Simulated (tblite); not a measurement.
Species: C₅H₇N₃.
SMILES: `CC1=NC=NN=C1C`

All values are computed: GFN2-xTB (tblite) harmonic vibrations without scaling, gas phase. This tight-binding method is rough: wavenumbers can miss measured ones by several per cent, in bad cases by 10 to 20.

Harmonic wavenumbers (cm⁻¹): 82.5, 121.9, 159.0, 253.7, 264.7, 359.7, 384.9, 488.3, 523.9, 599.4, 743.4, 772.7, 883.8, 906.6, 983.0, 1003.1, 1011.1, 1025.0, 1128.8, 1193.0, 1215.3, 1246.8, 1364.8, 1384.0, 1391.9, 1410.3, 1440.6, 1455.4, 1463.4, 1466.3, 1509.3, 1545.6, 3006.9, 3008.3, 3017.7, 3021.4, 3062.9, 3063.7, 3070.9.

A = 3285, B = 2405, C = 1413 MHz; mass 109.064 u (most abundant isotopes); point group Cs, symmetry number 1.

Task: Zero-point energy?

Result: Half the sum of the wavenumbers: 25517 cm⁻¹ = 305.25 kJ/mol.

Task: Entropy at 273.15 K, 1 bar (ideal gas, RRHO, classical rotation)?

Result: Translation 165.55, rotation 115.04, vibration 68.39: S = 349.0 J/(mol K).

Task: And Cp and H(273.15 K) − H(0)?

Result: Cp = 115.21 J/(mol K), of which vibrations give 81.95 (their classical limit is 39 R = 324.3); H(273.15 K) − H(0) = 19.75 kJ/mol without the zero-point energy, 10.67 from vibrations.

Task: How do the functions run with temperature in this model?

Result: 
| T (K) | S (J/(mol K)) | Cp (J/(mol K)) | H − H(0) (kJ/mol) | G − H(0) (kJ/mol) | ln q(vib) |
| --- | --- | --- | --- | --- | --- |
| 100 | 264.8 | 61.5 | 4.49 | -21.99 | 0.72 |
| 200 | 316.9 | 92.1 | 12.18 | -51.20 | 2.29 |
| 300 | 360.2 | 124.0 | 22.97 | -85.09 | 3.99 |
| 500 | 438.5 | 185.4 | 54.15 | -165.10 | 7.55 |
| 800 | 540.1 | 245.9 | 119.71 | -312.37 | 12.92 |
| 1000 | 597.9 | 271.5 | 171.60 | -426.28 | 16.33 |

q(vib) and H(0) count from the zero-point level.

Task: Which modes carry the vibrational entropy at 273.15 K?

Result: 82.5 cm⁻¹: 15.31; 121.9 cm⁻¹: 12.14; 159.0 cm⁻¹: 10.03; 253.7 cm⁻¹: 6.50; 264.7 cm⁻¹: 6.19; 359.7 cm⁻¹: 4.14 J/(mol K); the other 33 give 14.08 together.

Task: What must be added to the electronic energy to get the Gibbs energy at 273.15 K and 1 bar?

Result: ZPE + [H(273.15 K) − H(0)] − T·S = 305.25 + 19.75 − 95.32 = 229.68 kJ/mol.

Task: Blend soft modes into free rotors: weight 1/[1 + (100 cm⁻¹/ν̃)⁴] for the oscillator and the rest for a rotor with moment μB/(μ + B), μ = h/(8π²ν), B = 10⁻⁴⁴ kg m². What vibrational entropy results?

Result: 66.00 J/(mol K) in place of 68.39, which changes −T·S at 273.15 K by +0.65 kJ/mol.

Hindered rotation and anharmonicity are outside this model.

The GFN2-xTB harmonic vibrations run behind this (15 atoms in its input) took 0.39 s of wall time on one thread of Arm Neoverse V1. The host was shared with other jobs.
